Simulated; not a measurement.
Computed with an electronic-structure code on PBE0-D4/def2-TZVP structures; ΔE is electronic, products minus reactants. CCSD(T)/CBS adds triple-zeta CCSD(T) − MP2 to the extrapolated MP2 energy (def2 sets, frozen cores). This one scheme is used for every species. DFT in def2-TZVPP. B3LYP here is the variant with VWN-RPA as its local correlation; programs differ in this. HSE06 is defined as in plane-wave codes. For Ga, Se outer-core shells are correlated without core-valence functions, which leaves a few kJ/mol of doubt a bond. Scalar relativity is left out up to krypton. One conformer a species, not always the lowest.

Reaction (formal exchange of groups at a Ga–F bond): `C[Se][GaH][F]` + CH₄ → `[CH3][GaH][Se]C` + H–F

```json
{"level": "BLYP-D4", "ΔE (kJ/mol)": "118.0", "difference from CCSD(T)/CBS": "17.9"}
{"level": "r2SCAN-D4", "ΔE (kJ/mol)": "117.7", "difference from CCSD(T)/CBS": "17.6"}
{"level": "B3LYP-D4", "ΔE (kJ/mol)": "115.5", "difference from CCSD(T)/CBS": "15.4"}
{"level": "PBE", "ΔE (kJ/mol)": "112.3", "difference from CCSD(T)/CBS": "12.2"}
{"level": "r2SCAN", "ΔE (kJ/mol)": "119.1", "difference from CCSD(T)/CBS": "19.0"}
{"level": "B3LYP", "ΔE (kJ/mol)": "122.8", "difference from CCSD(T)/CBS": "22.7"}
{"level": "HSE06", "ΔE (kJ/mol)": "108.4", "difference from CCSD(T)/CBS": "8.3"}
{"level": "CAM-B3LYP", "ΔE (kJ/mol)": "123.3", "difference from CCSD(T)/CBS": "23.2"}
{"level": "RPA@PBE/def2-TZVPP", "ΔE (kJ/mol)": "105.1", "difference from CCSD(T)/CBS": "5.0"}
{"level": "CCSD/def2-SVP", "ΔE (kJ/mol)": "130.6", "difference from CCSD(T)/CBS": "30.5"}
{"level": "CCSD(T)/def2-SVP", "ΔE (kJ/mol)": "129.7", "difference from CCSD(T)/CBS": "29.6"}
{"level": "CCSD/def2-TZVPP", "ΔE (kJ/mol)": "106.9", "difference from CCSD(T)/CBS": "6.8"}
{"level": "CCSD(T)/def2-TZVPP", "ΔE (kJ/mol)": "105.3", "difference from CCSD(T)/CBS": "5.2"}
{"level": "HF/def2-QZVPP", "ΔE (kJ/mol)": "131.4", "difference from CCSD(T)/CBS": "31.3"}
{"level": "SCS-MP2/def2-QZVPP", "ΔE (kJ/mol)": "108.4", "difference from CCSD(T)/CBS": "8.3"}
{"level": "CCSD/CBS(def2)", "ΔE (kJ/mol)": "101.8", "difference from CCSD(T)/CBS": "1.7"}
{"level": "CCSD(T)/CBS", "ΔE (kJ/mol)": "100.1", "difference from CCSD(T)/CBS": "0"}
```

Largest T1 diagnostic among the species: 0.012.

The D4 term adds −7.3 kJ/mol with B3LYP and −4.2 kJ/mol with PBE0; it sums over pairs of atoms, weighted by their polarisabilities, and B3LYP, whose exchange is more repulsive, gets the larger term. From BLYP to BHLYP (50 % exact exchange), in def2-TZVPP and without D4, ΔE moves by −3.6 kJ/mol.

CCSD(T)/CBS has its own doubt, a few kJ/mol and more with outer-core shells, so smaller differences from it don't rank the levels.

Wall times of runs on species here (2 to 11 atoms): BLYP-D4/def2-TZVPP single point (4 runs), 0.15 to 2.8 s each on 2 to 4 threads; B3LYP-D4/def2-TZVPP single point (4 runs), 0.25 to 6.5 s each on 2 to 4 threads; CCSD(T)/def2-QZVPP single point (2 runs), 0.75 to 4.8 s each on 2 threads; CCSD(T)/def2-SVP single point (4 runs), 0.15 to 15 s each on 2 to 4 threads; MP2/def2-QZVPP single point (2 runs), 21 to 33 s each on 4 threads; CCSD(T)/def2-TZVPP single point (4 runs), 0.25 s to 5.4 min each on 2 to 4 threads. The processor was Arm Neoverse V2 (where recorded). Some hosts were shared, and the program was a development build.
